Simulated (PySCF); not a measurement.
Geometry (Å), atoms numbered from 1 in this order:
```xyz
14

C    -2.049   -0.696   -0.101
C    -0.757   -0.933    0.073
N     0.278   -0.013    0.025
Si   -0.082    1.666   -0.310
Si    1.871   -0.666    0.325
H    -2.763   -1.498   -0.037
H    -2.438    0.285   -0.307
H    -0.431   -1.946    0.280
H    -0.958    2.190    0.741
H     1.202    2.359   -0.302
H    -0.718    1.768   -1.625
H     2.171   -1.660   -0.710
H     1.864   -1.306    1.645
H     2.807    0.449    0.279
```

Single conformer, no solvent model, non-relativistic, fast rotation and ring inversion assumed for equivalent nuclei. Structure optimised with GFN2-xTB; NMR shieldings at PBE0/pcSseg-1/GIAO; PySCF 2.14.0 with density-fitted response routines.

Referencing at the same level of theory: ¹³C (σ = 186.93 ppm) and ¹H (σ = 31.72 ppm) and ²⁹Si (σ = 349.16 ppm) against TMS; ¹⁵N (σ = 267.73 ppm) against NH3.

```csv
atoms,nucleus,count,δ (ppm)
C1,¹³C,1,94.8
H9/H10/H11/H12/H13/H14,¹H,6,4.71
N3,¹⁵N,1,53.0
H7,¹H,1,4.27
C2,¹³C,1,?
Si4/Si5,²⁹Si,2,-50.4
H6,¹H,1,4.49
H8,¹H,1,?
```

Estimate the values marked ?.

## Answers


- C2: 147.5 ppm, alkene carbon bearing nitrogen; an sp2 carbon further deshielded by the attached heteroatom
- H8: 6.46 ppm, hydrogen on an alkene carbon bearing nitrogen; attached to an sp2 carbon and in the plane of the double bond

Shifts are as computed. Against solution values, carbons near 30 ppm lie about +3 ppm off and those near 130 ppm about +5 ppm. Of 1309 compounds with measured shifts, 239 miss one by over three times the rms of a fit or turn the order of signals round; such compounds aren't used in these exercises. Experimental scales use liquid or dissolved standards, which lie at an offset from isolated NH3 (liquid NH3: subtract about 20 ppm).

Time and hardware: the PBE0/pcSseg-1 NMR shielding run behind this (14 atoms in its input) needed 16 s (wall time) on one thread of Arm Neoverse V1, with a peak memory of 0.7 GiB. The host was shared with other jobs.
